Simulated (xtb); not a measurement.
xtb input (GFN2-xTB):

```bash
xtb mol.xyz --gfn 2 --ohess tight --chrg 1 --uhf 0
```
mol.xyz:
```
12

C     -1.59459662    -0.07344867     0.52204532
C     -0.44168815     0.19633315    -0.38740321
C      0.88421078    -0.28233490     0.16266219
O      1.07027036    -0.82851362     1.29466894
O      1.90571235    -0.02200836    -0.61088919
H     -1.49351321     0.39809091     1.46274383
H     -1.67186104    -1.15368536     0.73544184
H     -2.54075338     0.26193133     0.10636815
H     -0.56770676    -0.30758808    -1.34008870
H     -0.37602836     1.27570098    -0.61486878
H      2.70221421    -0.30747090    -0.11236731
H      2.00601339     0.88324163    -1.10872566
```

Output:

```
-----------------------------------------------------------
     |                   =====================                   |
     |                           x T B                           |
     |                   =====================                   |
     |                         S. Grimme                         |
     |          Mulliken Center for Theoretical Chemistry        |
     |                    University of Bonn                     |
      -----------------------------------------------------------

   xtb is free software: you can redistribute it and/or modify it under
   the terms of the GNU Lesser General Public License as published by
   the Free Software Foundation, either version 3 of the License, or
   (at your option) any later version.

   xtb is distributed in the hope that it will be useful,
   but WITHOUT ANY WARRANTY; without even the implied warranty of
   MERCHANTABILITY or FITNESS FOR A PARTICULAR PURPOSE.  See the
   GNU Lesser General Public License for more details.

   Cite this work as:
   * C. Bannwarth, E. Caldeweyher, S. Ehlert, A. Hansen, P. Pracht,
     J. Seibert, S. Spicher, S. Grimme, WIREs Comput. Mol. Sci., 2020, 11,
     e01493. DOI: 10.1002/wcms.1493

   for GFN2-xTB:
   * C. Bannwarth, S. Ehlert and S. Grimme., J. Chem. Theory Comput., 2019,
     15, 1652-1671. DOI: 10.1021/acs.jctc.8b01176
   for GFN1-xTB:
   * S. Grimme, C. Bannwarth, P. Shushkov, J. Chem. Theory Comput., 2017,
     13, 1989-2009. DOI: 10.1021/acs.jctc.7b00118
   for GFN0-xTB:
   * P. Pracht, E. Caldeweyher, S. Ehlert, S. Grimme, ChemRxiv, 2019, preprint.
     DOI: 10.26434/chemrxiv.8326202.v1
   for GFN-FF:
   * S. Spicher and S. Grimme, Angew. Chem. Int. Ed., 2020, 59, 15665-15673.
     DOI: 10.1002/anie.202004239

   for ALPB and GBSA implicit solvation:
   * S. Ehlert, M. Stahn, S. Spicher, S. Grimme, J. Chem. Theory Comput.,
     2021, 17, 4250-4261. DOI: 10.1021/acs.jctc.1c00471

   for ddCOSMO and CPCM-X implicit solvation:
   * M. Stahn, S. Ehlert, S. Grimme, J. Phys. Chem. A,
     2023, XX, XXXX-XXXX. DOI: 10.1021/acs.jpca.3c04382

   for DFT-D4:
   * E. Caldeweyher, C. Bannwarth and S. Grimme, J. Chem. Phys., 2017,
     147, 034112. DOI: 10.1063/1.4993215
   * E. Caldeweyher, S. Ehlert, A. Hansen, H. Neugebauer, S. Spicher,
     C. Bannwarth and S. Grimme, J. Chem. Phys., 2019, 150, 154122.
     DOI: 10.1063/1.5090222
   * E. Caldeweyher, J.-M. Mewes, S. Ehlert and S. Grimme, Phys. Chem. Chem. Phys.
     2020, 22, 8499-8512. DOI: 10.1039/D0CP00502A

   for sTDA-xTB:
   * S. Grimme and C. Bannwarth, J. Chem. Phys., 2016, 145, 054103.
     DOI: 10.1063/1.4959605

   in the mass-spec context:
   * V. Asgeirsson, C. Bauer and S. Grimme, Chem. Sci., 2017, 8, 4879.
[...]
     2   6 C       10   1 H                                       1.0962175
     5   8 O       11   1 H                                       0.9718544
     5   8 O       12   1 H                                       0.9717194 (min)

 * 4 distinct bonds (by element types)

   Z      Z             #   av. dist./Å        max./Å        min./Å
   1 H    6 C           5     1.0902088     1.0962581     1.0861690
   6 C    6 C           2     1.4789691     1.5363309     1.4216073
   1 H    8 O           2     0.9717869     0.9718544     0.9717194
   6 C    8 O           1     1.1358976     1.1358976     1.1358976

           -------------------------------------------------
          |               Frequency Printout                |
           -------------------------------------------------
 projected vibrational frequencies (cm⁻¹)
eigval :       -0.00    -0.00    -0.00     0.00     0.00     0.00
eigval :       59.69    76.88   176.47   181.29   319.13   329.56
eigval :      427.50   580.56   586.48   690.71   771.71   924.72
eigval :     1024.22  1031.76  1064.82  1145.03  1250.46  1330.64
eigval :     1404.26  1419.07  1459.59  1464.91  2155.82  2920.78
eigval :     2949.46  3069.74  3072.14  3072.82  3431.62  3452.62
 reduced masses (amu)
   1: 12.64   2: 10.29   3: 12.13   4: 13.58   5: 11.96   6: 13.03   7:  4.94   8:  4.52
   9:  2.38  10: 10.84  11: 12.83  12: 12.62  13:  7.54  14: 11.54  15:  3.07  16:  4.58
  17:  4.44  18:  8.35  19:  4.29  20:  7.76  21:  6.90  22:  3.35  23:  5.98  24:  1.96
  25:  2.72  26:  2.15  27:  1.51  28:  1.58  29: 13.41  30:  1.95  31:  1.54  32:  1.94
  33:  1.92  34:  1.35  35:  2.15  36:  1.53
 IR intensities (km·mol⁻¹)
   1: 12.14   2:  3.42   3:  3.72   4:  9.61   5:  8.30   6: 10.43   7: 24.00   8: 65.89
   9:  0.06  10:  8.77  11:129.01  12: 51.77  13:  6.90  14:194.94  15: 24.24  16:282.90
  17: 53.63  18: 68.56  19:  4.96  20:  3.75  21: 17.35  22:  0.09  23: 65.06  24:108.74
  25: 13.29  26:169.43  27: 22.96  28: 12.55  29:643.07  30: 23.85  31: 18.45  32:  1.51
  33:  0.89  34:  0.63  35:157.63  36:133.09
 Raman intensities (Ä⁴*amu⁻¹)
   1:  0.00   2:  0.00   3:  0.00   4:  0.00   5:  0.00   6:  0.00   7:  0.00   8:  0.00
   9:  0.00  10:  0.00  11:  0.00  12:  0.00  13:  0.00  14:  0.00  15:  0.00  16:  0.00
  17:  0.00  18:  0.00  19:  0.00  20:  0.00  21:  0.00  22:  0.00  23:  0.00  24:  0.00
  25:  0.00  26:  0.00  27:  0.00  28:  0.00  29:  0.00  30:  0.00  31:  0.00  32:  0.00
  33:  0.00  34:  0.00  35:  0.00  36:  0.00
 output can be read by thermo (or use thermo option).
 writing <g98.out> molden fake output.
 recommended (thermochemical) frequency scaling factor: 1.0
           -------------------------------------------------
          |             Thermodynamic Functions             |
           -------------------------------------------------

c1  symmetry found (for desy threshold:  0.10E+00) used in thermo
Note: The following floating-point exceptions are signalling: IEEE_UNDERFLOW_FLAG IEEE_DENORMAL
normal termination of xtb

          ...................................................
          :                      SETUP                      :
          :.................................................:
          :  # frequencies                          30      :
          :  # imaginary freq.                       0      :
          :  linear?                             false      :
          :  only rotor calc.                    false      :
          :  symmetry                               c1      :
          :  rotational number                       1      :
          :  scaling factor                  1.0000000      :
          :  rotor cutoff                   50.0000000 cm⁻¹ :
          :  imag. cutoff                  -20.0000000 cm⁻¹ :
          :.................................................:

    mode    ω/cm⁻¹     T·S(HO)/kcal·mol⁻¹    T·S(FR)/kcal·mol⁻¹   T·S(vib)
   ------------------------------------------------------------------------
       1     59.69    -1.33195 ( 67.01%)    -1.00347 ( 32.99%)    -1.22358
       2     76.88    -1.18335 ( 84.82%)    -0.92863 ( 15.18%)    -1.14470
       3    176.47    -0.70527 ( 99.36%)    -0.68275 (  0.64%)    -0.70512
       4    181.29    -0.69024 ( 99.42%)    -0.67477 (  0.58%)    -0.69015
   ------------------------------------------------------------------------

   temp. (K)  partition function   enthalpy   heat capacity  entropy
                                   cal/mol     cal/K/mol   cal/K/mol   J/K/mol
 298.15  VIB   88.7                 2889.672     17.944     18.112
         ROT  0.103E+06              888.752      2.981     25.916
         INT  0.912E+07             3778.424     20.925     44.028
         TR   0.630E+27             1481.254      4.968     38.846
         TOT                        5259.6783    25.8927    82.8744   346.7463

       T/K    H(0)-H(T)+PV         H(T)/Eh          T*S/Eh         G(T)/Eh
   ------------------------------------------------------------------------
    298.15    0.838183E-02    0.103710E+00    0.393763E-01    0.643342E-01
   ------------------------------------------------------------------------

         :::::::::::::::::::::::::::::::::::::::::::::::::::::
         ::                  THERMODYNAMIC                  ::
         :::::::::::::::::::::::::::::::::::::::::::::::::::::
         :: total free energy         -17.574022758311 Eh   ::
         ::.................................................::
         :: total energy              -17.638356945051 Eh   ::
         :: zero point energy           0.095328640960 Eh   ::
         :: G(RRHO) w/o ZPVE           -0.030994454221 Eh   ::
         :: G(RRHO) contrib.            0.064334186739 Eh   ::
         :::::::::::::::::::::::::::::::::::::::::::::::::::::

optimized geometry written to: xtbopt.xyz

           -------------------------------------------------
          | TOTAL ENERGY              -17.638356945051 Eh   |
          | TOTAL ENTHALPY            -17.534646473216 Eh   |
          | TOTAL FREE ENERGY         -17.574022758311 Eh   |
          | GRADIENT NORM               0.000158295113 Eh/α |
          | HOMO-LUMO GAP               3.912381125811 eV   |
           -------------------------------------------------

------------------------------------------------------------------------
------------------------------------------------------------------------
 total:
 SCF:
 ANC optimizer:
 analytical hessian:
```
